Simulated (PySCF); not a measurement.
Al(F)(Cl)2(OH2) (AlCl₂FH₂O), SMILES O.[F][Al]([Cl])[Cl] (of its parts, which are bonded in the computed structure), neutral, multiplicity 1.

Geometry optimised at B3LYP-D3(BJ)/def2-SVP. The structure was generated by enumeration; whether it is a known compound was not checked.

Two levels are set side by side: PBE/def2-TZVP (PySCF) and r2SCAN/def2-TZVP (PySCF). Same geometry, gas phase. Differences are taken from unrounded values.

```
quantity                       PBE
---------------------------  -----
orbital gap (eV)              5.67
highest occupied level (eV)  -7.42
lowest empty level (eV)      -1.76
dipole moment (D)             4.95
mean polarisability (bohr³)   52.7
```

Q: These are the PBE values. What does r2SCAN give? (An estimate is asked for; the answer gives what the named calculation found.)

A: 
| quantity | r2SCAN | PBE minus r2SCAN |
|---|---|---|
| orbital gap (eV) | 6.72 | -1.05 |
| highest occupied level (eV) | -7.80 | 0.38 |
| lowest empty level (eV) | -1.08 | -0.68 |
| dipole moment (D) | 5.08 | -0.13 |
| mean polarisability (bohr³) | 50.4 | 2.4 |

Rough cost on one machine, each run with all the roots and properties that it gave: r2SCAN against PBE about 3 times.
